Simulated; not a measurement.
Results of a calculation; reference values are marked as such.
Spin polarisation of the 6p5 shell in Ra3+. Start: [Hg] 6p(up 2.5, down 2.5); electrons of 6p are moved from spin down to spin up, other shells keep equal spins. Level of theory: scalar-relativistic Kohn-Sham, r2SCAN, spin-polarised, spherical densities, finite nucleus; meta-GGA in the generalised Kohn-Sham scheme; Fermi nuclear charge, rms radius of each element as measured or else 0.836 A^(1/3) + 0.57 fm (a radial shooting solver on a logarithmic mesh with Libxc functionals).

moment (Bohr magnetons)  E - E(0) (eV)  e(6p up) (eV)  e(6p down) (eV)  6s down minus up (eV)  5d down minus up (eV)
0                                0.000        -39.434          -39.434                  0.000                  0.000
0.25                            -0.016        -39.561          -39.302                  0.235                  0.036
0.5                             -0.065        -39.684          -39.166                  0.471                  0.073
0.75                            -0.146        -39.802          -39.024                  0.707                  0.109
1                               -0.259        -39.916          -38.877                  0.944                  0.146

At moment 1 the spin-polarisation energy is -0.259 eV and the 6p exchange splitting 1.039 eV, that is 1.039 eV per Bohr magneton; E = -I m^2/4 would give I = 1.037 eV.

Timing: 5 timed runs behind this needed 0.24 to 0.25 s of wall time each (median 0.24 s), on one thread (processor not recorded).
